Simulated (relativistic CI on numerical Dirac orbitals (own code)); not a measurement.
# Level scheme of Eu10+

Method of calculation: Dirac-Coulomb-Breit CI, orbitals from a KLI potential per configuration, a model potential for QED, unscaled Slater integrals (own radial code, finite nucleus).

Configurations in the expansion (outside the closed core [Kr] 4d10): 4f⁵5s², 4f⁴5s²5p, 4f⁵5s5p, 4f⁷, 4f⁶5s, 4f⁴5s²5d, 4f³5s²5p6s, 4f⁴5s²6s, 4f⁴5s²7s, 4f⁴5s6s², 4f³5s²6s², 4f²5s²5p6s², 4f³5s5p6s², 4f²5s²5d6s², 4f²5s²6s²7s. Double excitations out of closed p, d and f shells are left out; levels of such configurations are missing from the list, as are those of other unlisted configurations, and high levels can miss mixing partners.

```tsv
No.	Configuration	Term	J	E (eV)	%	jj configuration (%)
1	4f⁴(5I)5p	⁶K°	9/2	0.0000	80	4f5/2^3 4f7/2 5p1/2 (41)
2	4f⁴(5I)5p	⁶K°	11/2	0.4370	71	4f5/2^3 4f7/2 5p1/2 (57)
3	4f⁴(5I)5p	⁶K°	13/2	0.9133	57	4f5/2^2 4f7/2^2 5p1/2 (64)
4	4f⁴(5I)5p	⁴H°	7/2	0.9754	48	4f5/2^3 4f7/2 5p1/2 (41)
5	4f⁴(5I)5p	⁴H°	9/2	1.2405	38	4f5/2^3 4f7/2 5p1/2 (55)
6	4f⁴(5I)5p	⁶K°	15/2	1.4380	41	4f5/2^2 4f7/2^2 5p1/2 (42)
7	4f⁴(5I)5p	⁶H°	11/2	1.5718	35	4f5/2^2 4f7/2^2 5p1/2 (64)
8	4f⁴(5I)5p	⁶H°	13/2	1.9167	50	4f5/2 4f7/2^3 5p1/2 (44)
9	4f⁴(5I)5p	⁴K°	17/2	2.0946	39	4f5/2 4f7/2^3 5p1/2 (39)
10	4f⁴(5I)5p	⁶H°	15/2	2.2279	65	4f5/2 4f7/2^3 5p1/2 (42)
11	4f⁴(5F)5p	⁶G°	3/2	2.6695	69	4f5/2^3 4f7/2 5p1/2 (66)
12	4f⁵5s²	⁶H°	5/2	2.8502	82	4f5/2^3 4f7/2^2 (29)
13	4f⁴(5F)5p	⁶G°	5/2	2.8679	56	4f5/2^2 4f7/2^2 5p1/2 (39)
14	4f⁵5s²	⁶H°	7/2	3.0204	91	4f5/2^4 4f7/2 (36)
15	4f⁴(5F)5p	⁶G°	7/2	3.1514	45	4f5/2^2 4f7/2^2 5p1/2 (38)
16	4f⁴(5S)5p	⁶P°	3/2	3.2071	78	4f5/2^2 4f7/2^2 5p1/2 (48)
17	4f⁵5s²	⁶H°	9/2	3.2157	91	4f5/2^3 4f7/2^2 (54)
18	4f⁴(5F)5p	⁶F°	1/2	3.4169	55	4f5/2^3 4f7/2 5p1/2 (44)
19	4f⁴(5F)5p	⁶F°	3/2	3.4215	45	4f5/2^2 4f7/2^2 5p1/2 (38)
20	4f⁴(5F)5p	⁶F°	5/2	3.4307	28	4f5/2^3 4f7/2 5p1/2 (38)
21	4f⁴(5F)5p	⁶F°	9/2	3.4421	28	4f5/2^2 4f7/2^2 5p1/2 (30)
22	4f⁵5s²	⁶H°	11/2	3.4427	96	4f5/2^2 4f7/2^3 (49)
23	4f⁴(3K)5p	⁴L°	13/2	3.4519	73	4f5/2^3 4f7/2 5p1/2 (46)
24	4f⁴(5G)5p	⁶H°	5/2	3.6516	68	4f5/2^3 4f7/2 5p1/2 (49)
25	4f⁵5s²	⁶H°	13/2	3.6763	97	4f5/2^2 4f7/2^3 (46)
26	4f⁴(5F)5p	⁴F°	7/2	3.7170	28	4f5/2^2 4f7/2^2 5p1/2 (38)
27	4f⁴(3H)5p	⁴I°	9/2	3.7196	20	4f5/2^4 5p1/2 (30)
28	4f⁴(5G)5p	⁶H°	7/2	3.7637	50	4f5/2^3 4f7/2 5p1/2 (60)
29	4f⁴(3K)5p	⁴L°	15/2	3.7713	43	4f5/2^3 4f7/2 5p1/2 (57)
30	4f⁴(5S)5p	⁶P°	5/2	3.7907	41	4f5/2^2 4f7/2^2 5p1/2 (41)
```

Energies count from the lowest computed level; ° marks odd parity. Percentages are summed over parent terms; the parents shown are those of the largest component, closed shells are left out there. Filled j subshells are mostly left out of the jj labels.

The mean weight of the leading LS term, summed over parents, in these 30 levels is 57 %, and that of the leading jj configuration (from the same eigenvectors) 46 %, so LS coupling describes them better.

At this charge transitions that keep the count of f electrons are usually good to a few per cent. Terms inside the open d or f shell come out 10 to 20 % too wide with unscaled integrals. Levels and lines within the n = 5 or 6 shells can be off by up to 10 % or somewhat more, and those that change n by about 2 %, since core polarisation is missing. Levels that differ in their count of f electrons can be misplaced by several ten thousand cm⁻¹, since the correlation energy of f electrons is missing or only estimated; rates across such gaps can be off by orders of magnitude. The computed lowest level isn't the tabulated ground level, which NIST ASD gives as 4f5 5s2 °; for such ions that label comes from theory and may be the wrong one.

LS names give the leading component of a level, which can be under half, so a name can repeat, a term be missing and a line seem to break the LS rules.

Timing: the calculation behind this took 5.5 s on one thread of Intel Xeon 6975P-C (Granite Rapids). The host was shared with other jobs.
